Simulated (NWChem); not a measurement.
System: BH₃OCl₂; SMILES of its parts ClBCl.O

```xyz
7

B      0.1853     0.5993     0.0000
H      0.3406     1.7989     0.0000
Cl    -0.5231    -0.0943     1.5497
Cl    -0.5231    -0.0943    -1.5497
O      1.7168    -0.0760     0.0000
H      1.6733    -0.6697     0.7887
H      1.6733    -0.6697    -0.7887
```
Atoms are numbered in this order, from 1.

Results from NWChem. The geometry was optimised at PBE-D3(BJ)/def2-SVP. Atomic charges in e: unrestrained fits to the electrostatic potential beside Mulliken populations; buried atoms are poorly determined by the fit.

What does the run give for B3LYP/def2-SVP? Quantities: ESP B1; Mulliken B1; ESP Cl3; Mulliken Cl3; ESP Cl4; Mulliken Cl4; ESP O5; Mulliken O5; relative RMS misfit of the potential (%).


```yaml
ESP B1: 0.30
Mulliken B1: 0.11
ESP Cl3: -0.25
Mulliken Cl3: -0.19
ESP Cl4: -0.25
Mulliken Cl4: -0.19
ESP O5: -0.45
Mulliken O5: -0.07
relative RMS misfit of the potential (%): 18
```
